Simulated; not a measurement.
Input:
A basis named .json is the Basis Set Exchange file of that set.

Input:
```yaml
crystal:
  periodic: [false, false, false]
  atoms:
    - {symbol: Hg, position_ang: [-0.01061755, -0.20315876, -0.26076736]}
    - {symbol: Br, position_ang: [-0.25589637, 2.37141681, -1.35770337]}
    - {symbol: Br, position_ang: [0.28016507, -1.90705393, 1.95374305]}
basis:
  gaussian:
    orbitals: def2-TZVPP
    fitting: {mean_field: def2-universal-jkfit, correlation: def2-TZVPP-RIFIT.json}
total_charge: -1
magnetization: {spin_polarized: true, initial_magnetization: 1}
correlation: {method: mp2, electrons: outside_noble_gas}
```

Predict the final energy.

-5298.25077 Eh (RI-MP2/def2-TZVPP). The basis has 155 functions.

The spin state was set by rule; other spins were not relaxed.
